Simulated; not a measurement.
Gas-phase electronic energies from the program, PBE0-D4/def2-TZVP geometries. CCSD(T)/CBS is the MP2 limit (def2-TZVPP, def2-QZVPP) plus CCSD(T) − MP2 in def2-TZVPP, frozen cores. DFT in def2-TZVPP. def2 core potentials past Kr. For Sb, Te outer-core shells are correlated without core-valence functions, which leaves a few kJ/mol of doubt a bond. Each species was taken in one conformer, which may not be the lowest.

Consider the ligand exchange at the Si–C bond: `OC([SiH3])[TeH]` + `[OH][SbH2]` → `[SiH3][O][SbH2]` + `OC[TeH]`.

| level | ΔE (kJ/mol) |
| --- | --- |
| PBE0 | -104.2 |
| SCS-MP2/def2-TZVPP | -116.0 |
| CCSD(T)/def2-TZVPP | -110.1 |
| SCS-MP2/def2-QZVPP | -115.3 |

What does CCSD(T)/CBS give? (An estimate is asked.)

The calculation gave: -107.7 kJ/mol. The listed levels differ from it by 3.5, -8.3, -2.4, -7.6 kJ/mol.

Largest T1 diagnostic among the species: 0.014.

From PBE to PBE0 (25 % exact exchange), in def2-TZVPP and without D4, ΔE moves by −7.3 kJ/mol. In def2-TZVPP, CCSD(T) changes the Hartree–Fock value by +29.2 kJ/mol (the triples alone add +4.6 kJ/mol) and MP2 changes it by +28.9 kJ/mol. The D4 term adds +4.4 kJ/mol with B3LYP and +2.3 kJ/mol with PBE0; it sums over pairs of atoms, weighted by their polarisabilities, and B3LYP, whose exchange is more repulsive, gets the larger term.

B3LYP here is the variant with VWN-RPA as its local correlation; programs differ in this.

CCSD(T)/CBS has its own doubt, a few kJ/mol and more with outer-core shells, so smaller differences from it don't rank the levels.

Wall times of runs on species here (5 to 10 atoms): PBE0-D4/def2-TZVPP single point (4 runs), 1.1 to 2.9 s each on 2 to 4 threads; MP2/def2-QZVPP single point (4 runs), 4.6 to 20 s each on 2 to 4 threads; CCSD(T)/def2-TZVPP single point (4 runs), 12 s to 3 min each on 2 to 4 threads; PBE0-D4/def2-TZVP vibrational analysis (3 runs), 27 to 90 s each on 2 threads. They ran on Arm Neoverse V1 or Arm Neoverse V2. The hosts were shared with other jobs. The program was a development build.
